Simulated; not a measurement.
Trial structure: H5OSi2 (intended: SMILES [SiH2]O[SiH3]), torsions set: Si1-O2-Si3-H6 = 60 deg, H4-Si1-O2-Si3 = 90 deg.

```xyz
8

Si     1.8021    -0.2071     0.0377
O      0.2240     0.1595    -0.0708
Si    -1.3688     0.0785     0.2088
H      2.1240    -1.2103    -0.9703
H      2.5582     1.0346    -0.0410
H     -1.5813     0.3121     1.6359
H     -2.0251     1.1054    -0.5965
H     -1.7333    -1.2726    -0.2038
```
Charge 0, spin multiplicity 2.

The numbers are results of PBE0/def2-TZVP, unrestricted, not measurements.

After 32 energy evaluations the energy has fallen by 10.29 kJ/mol and the intended bonds are there. The end point (C1): minimum. The set torsions now read 70, 52°.

Final geometry:
```xyz
8

Si     1.8143    -0.0716     0.1350
O      0.2625     0.4321     0.0061
Si    -1.3277     0.0844     0.1876
H      1.9889    -1.3746    -0.5751
H      2.6869     0.9716    -0.4733
H     -1.6648    -0.0062     1.6315
H     -2.1123     1.1737    -0.4413
H     -1.6480    -1.2093    -0.4704
```

At the end point <S²> = 0.75. Bonds are judged by distance (1.2 times the sum of covalent radii, 1.32 for bridging hydrogen, 1.5 where pieces are held stiffly; atoms across a flat four-ring of two O, N, S or halogen bridges, and doubly bridged s-block atoms, are not joined).
